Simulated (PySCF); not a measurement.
The vertical singlet excitations below were computed for one of the candidates. Computed with PySCF, TDDFT PBE0/def2-SVPD, vertical, gas phase, core orbitals frozen in the response. Geometries: GFN2-xTB, one conformer each.

```
state  E (eV)  λ (nm)       f
   S1    4.78   259.5   0.053
   S2    6.00   206.5   0.074
   S3    6.03   205.4   0.129
   S4    6.47   191.5  0.0097
   S5    6.58   188.3   0.013
   S6    6.66   186.2  0.0087
   S7    6.91   179.6  0.0040
   S8    7.24   171.1   0.032
```

Task: Which structure fits? All have the formula C8H10.
A. `C1=CC1=CC1CCC1`
B. `C[C@H]1CC12C=CC=C2`
C. `C#C[C@H](C#CC)CC`
D. `CC1=C[C@@]2(C)C=C[C@@H]12`

Result: B. Its S1 lies at 4.78 eV; the nearest of the others has S1 at 5.23 eV. S1 is HOMO→LUMO (99%). Löwdin shares by element: HOMO carbon 86% or more; LUMO carbon 66% or more (atoms not listed hold the other 34%). At the same level the other candidates give, for their lowest levels:
- `C1=CC1=CC1CCC1`: 4.03 eV (f 0.010); 5.67 eV (f 0.002); 5.94 eV (f 0.000); 5.97 eV (f 0.001); 6.07 eV (f 0.022); T1 3.05 eV; HOMO -5.75, LUMO -0.58 eV
- `CC1=C[C@@]2(C)C=C[C@@H]12`: 5.23 eV (f 0.005); 5.67 eV (f 0.015); 6.44 eV (f 0.007); 6.69 eV (f 0.006); 6.74 eV (f 0.012); T1 3.78 eV; HOMO -6.60, LUMO -0.22 eV
- `C#C[C@H](C#CC)CC`: 6.49 eV (f 0.003); 6.59 eV (f 0.001); 6.72 eV (f 0.020); 6.79 eV (f 0.022); 6.85 eV (f 0.005); T1 5.36 eV; HOMO -7.28, LUMO 0.62 eV
Triplets come from the Tamm–Dancoff approximation.

Time and hardware: 4 timed runs behind this (TDDFT PBE0/def2-SVPD; inputs of 18 atoms) took 43 to 62 s of wall time each, on one thread of Arm Neoverse V1 or Arm Neoverse V2 (where recorded). Some hosts were shared with other jobs, which can slow a run.
